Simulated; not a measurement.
Reaction (redistribution): `NP[TeH]` + `C[SiH](F)[SiH2]N` → `C[SiH](F)PN` + `N[SiH2][TeH]`

Isolated molecules relaxed with PBE0-D4/def2-TZVP; ΔE leaves out vibrations. CCSD(T)/CBS is the MP2 limit (def2-TZVPP, def2-QZVPP) plus CCSD(T) − MP2 in def2-TZVPP, frozen cores. Functionals use def2-TZVPP. B3LYP here is the variant with VWN-RPA as its local correlation; programs differ in this. def2 core potentials past Kr. For Te outer-core shells are correlated without core-valence functions, which leaves a few kJ/mol of doubt a bond. Each species was taken in one conformer, which may not be the lowest.

```csv
level,ΔE (kJ/mol),difference from CCSD(T)/CBS
PBE-D4,-41.3,10.1
r2SCAN-D4,-48.8,2.6
PBE0-D4,-47.7,3.7
B3LYP-D4,-43.4,8.0
ωB97X-V,-52.3,-0.9
ωB97M-V,-54.5,-3.1
B2PLYP,-48.2,3.2
PBE,-40.9,10.5
r2SCAN,-48.8,2.6
PBE0,-47.5,3.9
B3LYP,-42.8,8.6
HF/def2-TZVPP,-54.2,-2.8
MP2/def2-TZVPP,-56.9,-5.5
SCS-MP2/def2-TZVPP,-53.3,-1.9
CCSD/def2-TZVPP,-52.7,-1.3
CCSD(T)/def2-TZVPP,-51.5,-0.1
HF/def2-QZVPP,-54.0,-2.6
MP2/def2-QZVPP,-56.8,-5.4
SCS-MP2/def2-QZVPP,-53.5,-2.1
HF/CBS(def2),-54.0,-2.6
MP2/CBS(def2),-56.8,-5.4
CCSD/CBS(def2),-52.6,-1.2
CCSD(T)/CBS,-51.4,0
```

Largest T1 diagnostic among the species: 0.012.

From PBE to PBE0 (25 % exact exchange), in def2-TZVPP and without D4, ΔE moves by −6.5 kJ/mol.

CCSD(T)/CBS has its own doubt, a few kJ/mol and more with outer-core shells, so smaller differences from it don't rank the levels.

Wall-clock times of runs on species here (7 to 13 atoms): PBE-D4/def2-TZVPP single point (4 runs), 1.6 to 3.3 s each; r2SCAN-D4/def2-TZVPP single point (4 runs), 2.5 to 6 s each; MP2/def2-QZVPP single point (4 runs), 14 to 28 s each; PBE0-D4/def2-TZVP vibrational analysis (3 runs), 78 s to 3.1 min each. They ran on 2 to 4 threads of various Arm Neoverse and Intel Xeon processors (where recorded). Some hosts were shared with other jobs. The program was a development build.
